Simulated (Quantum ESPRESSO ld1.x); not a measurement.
Results of a calculation; reference values are marked as such.
Np+, configuration [Rn] 5f4 6d1 7s1. Code: ld1.x of Quantum ESPRESSO 7.5. Model: Dirac Kohn-Sham, PBE, spin-unpolarised, spherical densities, point nucleus; open shells are shared between the two j in proportion to 2j + 1; speed of light set to 1370.36 atomic units (10 times the physical value, a model run). Some entries of the table are withheld. Estimate them.

orbital,occ.,eigenvalue (hartree),<1/r> (bohr^-1),<r> (bohr)
1s1/2,2,-3780.25,92.65,0.01623
2s1/2,2,-657.584,(1),0.06791
2p1/2,2,-636.426,22.04,0.05724
2p3/2,4,-635.364,21.99,0.05733
3s1/2,2,-166.408,8.661,0.1690
3p1/2,2,-156.045,8.626,0.1602
3p3/2,4,-155.805,8.612,0.1604
3d3/2,4,(2),8.564,0.1389
3d5/2,6,(3),8.560,0.1389
4s1/2,2,-42.3415,3.927,0.3601
4p1/2,2,-37.5434,3.851,0.3593
4p3/2,4,-37.4812,3.846,0.3596
4d3/2,4,-28.5441,3.697,0.3555
4d5/2,6,-28.5283,3.695,0.3556
4f5/2,6,-16.1443,3.462,0.3417
4f7/2,8,-16.1397,3.461,0.3417
5s1/2,2,-9.41700,1.826,0.7419
5p1/2,2,-7.55022,1.737,0.7729
5p3/2,4,-7.53533,1.735,0.7736
5d3/2,4,-4.27479,(4),0.8587
5d5/2,6,-4.27166,(5),0.8590
6s1/2,2,-1.56626,0.7785,1.656
6p1/2,2,-1.04700,0.6883,1.860
6p3/2,4,-1.04464,0.6875,1.862
5f5/2,1.71429,-0.61359,(6),1.249
5f7/2,2.28571,-0.61314,(7),1.249
6d3/2,0.4,-0.33239,0.4628,2.755
6d5/2,0.6,-0.33213,0.4625,2.756
7s1/2,1,-0.29190,0.2919,4.247

Answer. 
(1) 2s1/2 <1/r> (bohr^-1): 21.99
(2) 3d3/2 eigenvalue (hartree): -136.472
(3) 3d5/2 eigenvalue (hartree): -136.405
(4) 5d3/2 <1/r> (bohr^-1): 1.535
(5) 5d5/2 <1/r> (bohr^-1): 1.535
(6) 5f5/2 <1/r> (bohr^-1): 1.057
(7) 5f7/2 <1/r> (bohr^-1): 1.057

The calculation behind this took 1.9 s on one thread (processor not recorded).
